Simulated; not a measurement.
Reaction (ligand exchange at the Si–N bond): `C[Si](N)(N)F` + CH₃OH → `CO[Si](C)(N)F` + NH₃

Gas-phase electronic energies from the program, PBE0-D4/def2-TZVP geometries. CBS: MP2 limit from def2 TZ/QZ plus the TZ coupled-cluster correction, frozen cores. This one scheme is used for every species. DFT in def2-TZVPP. B3LYP here is the variant with VWN-RPA as its local correlation; programs differ in this. Each species was taken in one conformer, which may not be the lowest.

```tsv
species	B3LYP-D4 energy (Eh)
`C[Si](N)(N)F`	-541.48413
CH₃OH	-115.78095
`CO[Si](C)(N)F`	-600.69457
NH₃	-56.58929
```

Work out ΔE.

ΔE = (-600.69457) + (-56.58929) − (-541.48413) − (-115.78095) = -0.01878 Eh = -49.3 kJ/mol. CCSD(T)/CBS gives -47.6 kJ/mol.

Largest T1 diagnostic among the species: 0.011.

The D4 term adds −3.1 kJ/mol with B3LYP and −2.0 kJ/mol with PBE0; it sums over pairs of atoms, weighted by their polarisabilities, and B3LYP, whose exchange is more repulsive, gets the larger term.

Wall times of runs on species here: PBE0-D4/def2-TZVP vibrational analysis (3 runs), 7.5 s to 1.9 min each. They ran on 2 to 4 threads of AMD EPYC 7R13 or Intel Xeon Platinum 8488C (where recorded). Some shared hosts; development build.
